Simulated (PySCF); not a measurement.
Members of one series of related molecules.

All values: PBE0/pcSseg-1 (PySCF) at GFN2-xTB geometries, gas phase, one conformer each.

Problem. Rank by HOMO energy, lowest first.
A. `CC(=O)[C@@H]1C[C@]1([SiH3])OC=O`
B. `CC[C@@]1([SiH3])C[C@H]1C(C)=O`
C. `CC(=O)[C@@H]1C[C@]1([SiH3])CC#N`
D. `CC#C[C@@]1([SiH3])C[C@H]1C(C)=O`
E. `CC(=O)[C@@H]1C[C@]1([SiH3])S[SiH3]`

Solution. C (-7.53 eV), A (-7.40 eV), B (-7.16 eV), D (-6.81 eV), E (-6.62 eV).

Problem. Rank by the highest IAO charge on any atom, highest value first.
A. `C#C[C@@]1([SiH3])C[C@@H]1C(C)=O`
B. `CC(=O)[C@@H]1C[C@@]1([SiH3])[S@](C)=O`
C. `C1[C@@]([C@@H]1C(=O)C)(C(=C)C)[SiH3]`
D. `CC[C@@]1([SiH3])C[C@H]1C(C)=O`

Solution. B (+1.116 e), A (+0.644 e), C (+0.618 e), D (+0.594 e).

Problem. Rank by HOMO–LUMO gap, lowest first.
A. `CC(=O)[C@@H]1C[C@@]1([SiH3])[S@](C)=O`
B. `C#C[C@@]1([SiH3])C[C@@H]1C(C)=O`
C. `CC(=O)[C@@H]1C[C@]1([SiH3])C(Cl)Cl`
D. `CC(=O)[C@@H]1C[C@]1([SiH3])S[SiH3]`

Solution. A (5.69 eV), D (6.00 eV), B (6.38 eV), C (6.64 eV).

All values together:

```json
{"SMILES": "C#C[C@@]1([SiH3])C[C@@H]1C(C)=O", "formula": "C7H10OSi", "μ (D)": "3.63", "HOMO (eV)": "-7.42", "LUMO (eV)": "-1.04", "lowest IAO charge (e)": "-0.470 (C)", "highest IAO charge (e)": "+0.644 (Si)", "lowest Hirshfeld charge (e)": "-0.179 (O)", "highest Hirshfeld charge (e)": "+0.283 (Si)"}
{"SMILES": "CC(=O)[C@@H]1C[C@@]1([SiH3])C1CC1", "formula": "C8H14OSi", "μ (D)": "3.65", "HOMO (eV)": "-7.48", "LUMO (eV)": "-0.92", "lowest IAO charge (e)": "-0.471 (C)", "highest IAO charge (e)": "+0.629 (Si)", "lowest Hirshfeld charge (e)": "-0.180 (O)", "highest Hirshfeld charge (e)": "+0.270 (Si)"}
{"SMILES": "CC(=O)[C@@H]1C[C@@]1([SiH3])CN", "formula": "C6H13NOSi", "μ (D)": "3.63", "HOMO (eV)": "-7.05", "LUMO (eV)": "-0.65", "lowest IAO charge (e)": "-0.581 (N)", "highest IAO charge (e)": "+0.622 (Si)", "lowest Hirshfeld charge (e)": "-0.224 (N)", "highest Hirshfeld charge (e)": "+0.270 (Si)"}
{"SMILES": "CC(=O)[C@@H]1C[C@@]1([SiH3])[S@](C)=O", "formula": "C6H12O2SSi", "μ (D)": "2.41", "HOMO (eV)": "-6.80", "LUMO (eV)": "-1.11", "lowest IAO charge (e)": "-0.912 (O)", "highest IAO charge (e)": "+1.116 (S)", "lowest Hirshfeld charge (e)": "-0.352 (O)", "highest Hirshfeld charge (e)": "+0.347 (S)"}
{"SMILES": "CC(=O)[C@@H]1C[C@]1([SiH3])S[SiH3]", "formula": "C5H12OSSi2", "μ (D)": "2.69", "HOMO (eV)": "-6.62", "LUMO (eV)": "-0.62", "lowest IAO charge (e)": "-0.474 (C)", "highest IAO charge (e)": "+0.623 (Si)", "lowest Hirshfeld charge (e)": "-0.215 (O)", "highest Hirshfeld charge (e)": "+0.304 (Si)"}
{"SMILES": "CC#C[C@@]1([SiH3])C[C@H]1C(C)=O", "formula": "C8H12OSi", "μ (D)": "2.03", "HOMO (eV)": "-6.81", "LUMO (eV)": "-0.49", "lowest IAO charge (e)": "-0.476 (C)", "highest IAO charge (e)": "+0.631 (Si)", "lowest Hirshfeld charge (e)": "-0.229 (O)", "highest Hirshfeld charge (e)": "+0.321 (Si)"}
{"SMILES": "CC(=O)[C@@H]1C[C@]1([SiH3])C(Cl)Cl", "formula": "C6H10Cl2OSi", "μ (D)": "3.39", "HOMO (eV)": "-7.57", "LUMO (eV)": "-0.93", "lowest IAO charge (e)": "-0.473 (C)", "highest IAO charge (e)": "+0.597 (Si)", "lowest Hirshfeld charge (e)": "-0.221 (O)", "highest Hirshfeld charge (e)": "+0.285 (Si)"}
{"SMILES": "CC(=O)[C@@H]1C[C@]1([SiH3])CC#N", "formula": "C7H11NOSi", "μ (D)": "4.14", "HOMO (eV)": "-7.53", "LUMO (eV)": "-0.85", "lowest IAO charge (e)": "-0.474 (C)", "highest IAO charge (e)": "+0.603 (Si)", "lowest Hirshfeld charge (e)": "-0.229 (N)", "highest Hirshfeld charge (e)": "+0.318 (Si)"}
{"SMILES": "CC[C@@]1([SiH3])C[C@H]1C(C)=O", "formula": "C7H14OSi", "μ (D)": "2.18", "HOMO (eV)": "-7.16", "LUMO (eV)": "-0.50", "lowest IAO charge (e)": "-0.474 (C)", "highest IAO charge (e)": "+0.594 (Si)", "lowest Hirshfeld charge (e)": "-0.225 (O)", "highest Hirshfeld charge (e)": "+0.312 (Si)"}
{"SMILES": "C=C(C)[C@@]1([SiH3])C[C@H]1C(C)=O", "formula": "C8H14OSi", "μ (D)": "2.20", "HOMO (eV)": "-6.82", "LUMO (eV)": "-0.54", "lowest IAO charge (e)": "-0.475 (C)", "highest IAO charge (e)": "+0.618 (Si)", "lowest Hirshfeld charge (e)": "-0.229 (O)", "highest Hirshfeld charge (e)": "+0.313 (Si)"}
{"SMILES": "CC(=O)[C@@H]1C[C@]1(C)[SiH3]", "formula": "C6H12OSi", "μ (D)": "3.76", "HOMO (eV)": "-7.48", "LUMO (eV)": "-0.73", "lowest IAO charge (e)": "-0.470 (C)", "highest IAO charge (e)": "+0.623 (Si)", "lowest Hirshfeld charge (e)": "-0.182 (O)", "highest Hirshfeld charge (e)": "+0.272 (Si)"}
{"SMILES": "CC(=O)[C@@H]1C[C@]1([SiH3])OC=O", "formula": "C6H10O3Si", "μ (D)": "1.33", "HOMO (eV)": "-7.40", "LUMO (eV)": "-0.76", "lowest IAO charge (e)": "-0.476 (C)", "highest IAO charge (e)": "+0.622 (Si)", "lowest Hirshfeld charge (e)": "-0.236 (O)", "highest Hirshfeld charge (e)": "+0.273 (Si)"}
```

Conformers: `[CH:1]#[C:2][C@@:3]1([SiH3:4])[CH2:5][C@@H:6]1[C:7]([CH3:8])=[O:9]` with C5–C6–C7–C8 131°; `[CH3:1][C:2](=[O:3])[C@@H:4]1[CH2:5][C@@:6]1([SiH3:7])[CH:8]1[CH2:9][CH2:10]1` with C1–C2–C4–C5 -128°, C5–C6–C8–C9 123°; `[CH3:1][C:2](=[O:3])[C@@H:4]1[CH2:5][C@@:6]1([SiH3:7])[CH2:8][NH2:9]` with C1–C2–C4–C5 -132°, C5–C6–C8–N9 36°, C6–C8–N9–H -71° and 171°; `[CH3:1][C:2](=[O:3])[C@@H:4]1[CH2:5][C@@:6]1([SiH3:7])[S@:8]([CH3:9])=[O:10]` with C1–C2–C4–C5 -128°, C5–C6–S8–C9 146°; `[CH3:1][C:2](=[O:3])[C@@H:4]1[CH2:5][C@:6]1([SiH3:7])[S:8][SiH3:9]` with C1–C2–C4–C5 -163°, C5–C6–S8–Si9 18°; `[CH3:1][C:2]#[C:3][C@@:4]1([SiH3:5])[CH2:6][C@H:7]1[C:8]([CH3:9])=[O:10]` with C6–C7–C8–C9 -162°; `[CH3:1][C:2](=[O:3])[C@@H:4]1[CH2:5][C@:6]1([SiH3:7])[CH:8]([Cl:9])[Cl:10]` with C1–C2–C4–C5 -163°, C5–C6–C8–Cl9 -141°; `[CH3:1][C:2](=[O:3])[C@@H:4]1[CH2:5][C@:6]1([SiH3:7])[CH2:8][C:9]#[N:10]` with C1–C2–C4–C5 -163°, C5–C6–C8–C9 -142°; `[CH3:1][CH2:2][C@@:3]1([SiH3:4])[CH2:5][C@H:6]1[C:7]([CH3:8])=[O:9]` with C1–C2–C3–Si4 61°, C5–C6–C7–C8 -163°; `[CH2:1]=[C:2]([CH3:3])[C@@:4]1([SiH3:5])[CH2:6][C@H:7]1[C:8]([CH3:9])=[O:10]` with C1–C2–C4–Si5 79°, C6–C7–C8–C9 -159°; `[CH3:1][C:2](=[O:3])[C@@H:4]1[CH2:5][C@:6]1([CH3:7])[SiH3:8]` with C1–C2–C4–C5 -130°; `[CH3:1][C:2](=[O:3])[C@@H:4]1[CH2:5][C@:6]1([SiH3:7])[O:8][CH:9]=[O:10]` with C1–C2–C4–C5 -163°, C5–C6–O8–C9 162°, C6–O8–C9–O10 -1°.

Cost: 12 timed runs behind this (PBE0/pcSseg-1 NMR shielding; inputs of 19 to 24 atoms) needed 65 s to 2.4 min of wall time each (median 1.8 min), on one thread of various Arm Neoverse and Intel Xeon processors. The hosts were shared, so the times are rough.
